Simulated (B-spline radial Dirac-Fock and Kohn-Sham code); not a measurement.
# How the binding energies of Fm³⁺ add up

System: fermium as Fm³⁺, [Rn] 5f11; nuclear rms radius 5.8852 fm (A = 257).

Input file task.json (cfg lists n, l and occupation; rrms is the nuclear radius in fm):

```json
{"items": [{
  "Z": 100,
  "q": 3,
  "cfg": [[1, 0, 2], [2, 0, 2], [2, 1, 6], [3, 0, 2], [3, 1, 6], [3, 2, 10], [4, 0, 2], [4, 1, 6], [4, 2, 10], [4, 3, 14], [5, 0, 2], [5, 1, 6], [5, 2, 10], [5, 3, 11], [6, 0, 2], [6, 1, 6]],
  "A": 257,
  "rrms": 5.8852,
  "do": ["binding"]
}]}
```

Run with: `python xray_run.py task.json out`

Model: relaxed Dirac-Fock hole states (ΔSCF) with Breit and QED corrections and a finite nucleus. Program: a radial atomic solver. The model has no electron correlation. Energies are counted from the vacuum level. Subshells whose hole state is unreliable or did not converge are left out.

All terms are in eV, carry their sign (relaxation lowers the binding energy) and add up to the binding energy; ⟨r⟩ is the mean radius of the orbital in the initial state.

```csv
subshell,−ε (Koopmans),relaxation,Breit,QED,binding energy,⟨r⟩ (bohr)
K (1s),143062.1,-114.25,-645.22,-346.17,141956.5,0.012
L1 (2s),27835.2,-68.82,-83.86,-60.64,27621.9,0.049
L2 (2p1/2),26900.4,-75.34,-139.10,-7.48,26678.5,0.040
L3 (2p3/2),21048.5,-67.35,-68.81,-8.51,20903.9,0.051
M1 (3s),7324.1,-40.12,-17.24,-14.20,7252.5,0.129
M2 (3p1/2),6895.9,-41.98,-28.90,-2.20,6822.8,0.121
M3 (3p3/2),5506.1,-37.54,-13.36,-2.39,5452.8,0.141
M4 (3d3/2),4845.3,-41.61,-12.37,0.90,4792.2,0.121
M5 (3d5/2),4580.1,-40.23,-8.22,0.27,4531.9,0.127
N1 (4s),2024.4,-20.00,-4.18,-3.89,1996.3,0.279
N2 (4p1/2),1824.8,-20.28,-7.12,-0.52,1796.9,0.276
N3 (4p3/2),1443.2,-17.93,-2.80,-0.59,1421.9,0.314
N4 (4d3/2),1129.5,-18.41,-2.24,0.27,1109.1,0.308
N5 (4d5/2),1061.3,-17.75,-1.20,0.11,1042.5,0.318
O1 (5s),505.3,-8.73,-1.01,-1.03,494.5,0.571
O2 (5p1/2),420.9,-8.39,-1.67,-0.11,410.7,0.589
O3 (5p3/2),323.0,-6.95,-0.54,-0.13,315.4,0.667
O4 (5d3/2),197.2,-6.06,-0.32,0.07,190.9,0.731
O5 (5d5/2),182.2,-5.64,-0.10,0.04,176.5,0.758
"O6,7 (5f)",42.69,-3.21,0.12,0.04,39.64,1.063
P1 (6s),101.0,-1.64,-0.19,-0.22,98.92,1.260
P2 (6p1/2),72.92,-1.39,-0.28,-0.02,71.23,1.378
P3 (6p3/2),55.58,-0.83,-0.07,-0.01,54.66,1.618
```

For the deepest level, K (1s), the Breit terms make up -0.455 % of the binding energy, QED -0.244 % and orbital relaxation -0.080 %.

Going to the tabulated ground configuration of the next ion removes an electron from O6,7 (5f), computed at 39.64 eV. NIST lists 39.3 ± 0.4 eV as the ionisation energy of this species (semi-empirical), -0.34 eV from the computed value, within the stated uncertainty.
